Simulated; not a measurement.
The numbers below are computed, except where a source is named.
All-electron atom: Es III in [Rn] 5f11. Code: a radial shooting solver on a logarithmic mesh with Libxc functionals. Model: scalar-relativistic Kohn-Sham, B86b exchange with PBE correlation, spin-polarised, spherical densities, finite nucleus; open shells are filled with parallel spins first (spin-orbit coupling, left out, can overturn this in heavy ions); Fermi nuclear charge, rms radius 5.85 fm (estimated from 0.836 A^(1/3) + 0.57 fm).

Radial electron density D(r) = 4 pi r^2 rho(r):

```
   r/bohr * D(r) (the largest magnitude, 198, reaches the edge; | marks zero)
0.0006823 |     *
0.0007879 |      *
  0.00091 |       *
 0.001059 |         *
 0.001223 |           *
 0.001413 |             *
 0.001645 |               *
   0.0019 |                  *
 0.002194 |                    *
 0.002554 |                       *
  0.00295 |                           *
 0.003406 |                              *
 0.003966 |                                 *
  0.00458 |                                   *
 0.005289 |                                      *
 0.006158 |                                       *
 0.007111 |                                        *
 0.008213 |                                       *
 0.009561 |                                      *
  0.01104 |                                     *
  0.01275 |                                   *
  0.01485 |                                  *
  0.01714 |                                   *
   0.0198 |                                     *
  0.02305 |                                         *
  0.02662 |                                              *
  0.03074 |                                                   *
  0.03579 |                                                      *
  0.04133 |                                                      *
  0.04774 |                                                  *
  0.05557 |                                              *
  0.06418 |                                           *
  0.07412 |                                            *
  0.08629 |                                                *
  0.09965 |                                                    *
   0.1151 |                                                    *
    0.134 |                                              *
   0.1547 |                                      *
   0.1787 |                                  *
    0.208 |                                   *
   0.2402 |                                      *
   0.2775 |                                       *
    0.323 |                                *
    0.373 |                       *
   0.4308 |                *
   0.5015 |             *
   0.5792 |             *
   0.6689 |            *
   0.7787 |          *
   0.8994 |        *
    1.039 |      *
    1.209 |    *
    1.396 |   *
    1.613 |  *
    1.877 | *
    2.168 |*
    2.504 *
    2.915 *
    3.367 *
    3.888 *
    4.526 *
    5.227 *
```

D(r) has 4 maxima, at r = 0.00734, 0.0379, 0.107, 0.260 bohr, and minima at 0.0153, 0.0673, 0.187 bohr, inside which lie 1.82, 10.78, 30.30 electrons.

Time and hardware: the run behind this needed 0.36 s of wall time on one thread (processor not recorded).
